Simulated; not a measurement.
Reactions of CH₉GaSi₂, SMILES `[SiH3][SiH2][CH2][GaH2]`.

Calculated with an electronic-structure code (gas phase, PBE0-D4/def2-TZVP geometries, no zero-point term in ΔE). CCSD(T)/CBS adds triple-zeta CCSD(T) − MP2 to the extrapolated MP2 energy (def2 sets, frozen cores). This one scheme is used for every species. DFT in def2-TZVPP. For Ga outer-core shells are correlated without core-valence functions, which leaves a few kJ/mol of doubt a bond. Scalar relativity is left out up to krypton. One conformer a species, not always the lowest.

```tsv
reaction	CCSD/CBS(def2) (kJ/mol)	PBE0-D4 (kJ/mol)	r2SCAN-D4 (kJ/mol)
`[SiH3][SiH2][CH2][GaH2]` + `CC(=N)O` → `C/C(O)=N\[SiH3]` + `[SiH3][CH2][GaH2]`	-43	-31	-39
`[SiH3][SiH2][CH2][GaH2]` + H₂O → `O[CH2][GaH2]` + `[SiH3][SiH3]`	133	130	129
`[SiH3][SiH2][CH2][GaH2]` + `N[SiH3]` → `[SiH3]N[SiH3]` + `[SiH3][CH2][GaH2]`	-55	-38	-45
`[SiH3][SiH2][CH2][GaH2]` + H₂O → `OC[SiH2][SiH3]` + `[GaH3]`	129	118	117
`[SiH3][SiH2][CH2][GaH2]` + `[SiH3][GaH2]` → `[SiH3][SiH2][GaH2]` + `[SiH3][CH2][GaH2]`	-10	-9	-10
`[SiH3][SiH2][CH2][GaH2]` + HCl → `[SiH3][SiH2]Cl` + `[CH3][GaH2]`	-82	-79	-82
`[SiH3][SiH2][CH2][GaH2]` + `O[SiH2]F` → `F[SiH2]O[SiH2][SiH3]` + `[CH3][GaH2]`	-88	-77	-84
```

**Question.** Give the CCSD(T)/CBS values in the same order. (Estimate.)

**Answer.** The calculation gave: -41, 136, -53, 131, -10, -79, -84 kJ/mol.

Largest T1 diagnostic: 0.014, for `[SiH3][SiH2][GaH2]`.

Wall-clock times of runs on species here (2 to 13 atoms): PBE0-D4/def2-TZVPP single point (18 runs), 0.2 to 4.9 s each; PBE0-D4/def2-TZVP vibrational analysis (14 runs), 0.8 s to 3.2 min each. They ran on 2 to 4 threads of various Arm Neoverse and Intel Xeon processors (where recorded). Some hosts were shared with other jobs. The program was a development build.
